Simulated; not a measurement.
Reactions of H6O3Si2 (`O[SiH2][SiH](O)O`).

Calculated with an electronic-structure code (gas phase, PBE0-D4/def2-TZVP geometries, no zero-point term in ΔE). CBS: MP2 limit from def2 TZ/QZ plus the TZ coupled-cluster correction, frozen cores. This one scheme is used for every species, atoms too. For atomizations the MP2-based limit and the directly extrapolated one differ by several kJ/mol either way, and by 10 to 25 for some Ge, Se and Sn compounds, so smaller differences from it don't rank the levels. Open shells (•) are unrestricted, without spin–orbit coupling. Spin–orbit coupling would lower the free atoms: a little for O, Si. def2 core potentials past Kr. Bonds to Ge, W are less sure, by a few kJ/mol each and by 10 to 20 or more in all where they break to atoms, as the def2 sets lack core-valence functions. Scalar relativity is left out up to krypton. Each species was taken in one conformer, which may not be the lowest. Close contacts that the SMILES don't draw, and that count in the energies: Al···F 2.07 Å in `CC(F)[BH][AlH2]`.

Order these by ΔE at CCSD(T)/CBS, lowest first. (Estimate.)
A. `O[SiH2][SiH](O)O` + HCl → `O[SiH2][SiH](O)Cl` + H₂O
B. `O[SiH2][SiH](O)O` + `[NH]=[W](=[NH])([NH2])[Cl]` → `O[SiH2][SiH](O)Cl` + `[NH]=[W](=[NH])([NH2])[OH]`
C. `O[SiH2][SiH](O)O` + NH₃ → `N[SiH2][SiH](O)O` + H₂O
D. `O[SiH2][SiH](O)O` + `O[SiH2]S` → `O[SiH2]O[SiH2]S` + `O[SiH2]O`
E. `O[SiH2][SiH](O)O` → 6 H• + 3 O• + 2 Si•
F. `O[SiH2][SiH](O)O` + `CC(F)[BH][AlH2]` → `O[SiH](O)[SiH](O)F` + `CC[BH][AlH2]`
G. `O[SiH2][SiH](O)O` + `[SiH3][O][GeH3]` → `O[SiH](O)[O][GeH3]` + `O[SiH2][SiH3]`
H. `O[SiH2][SiH](O)O` + H₂S → `O[SiH](O)S` + silanol

F (-205.4 kJ/mol), D (-150.2 kJ/mol), H (-82.0 kJ/mol), G (-47.7 kJ/mol), A (-3.5 kJ/mol), C (+37.8 kJ/mol), B (+45.9 kJ/mol), E (+4001.9 kJ/mol).

Largest T1 diagnostic: 0.020, for `[NH]=[W](=[NH])([NH2])[OH]`.

Wall-clock times of runs on species here (2 to 12 atoms): PBE0-D4/def2-TZVP relaxation (20 runs), 0.6 s to 2.3 min each on 2 to 4 threads, plus one NVIDIA H100 GPU for one of the runs; PBE0-D4/def2-TZVP vibrational analysis (18 runs), 0.8 s to 5.7 min each on 2 to 4 threads. They ran on various AMD EPYC, Arm Neoverse and Intel Xeon processors (where recorded). Some hosts and some GPUs were shared, so the times are rough. The program was a development build.
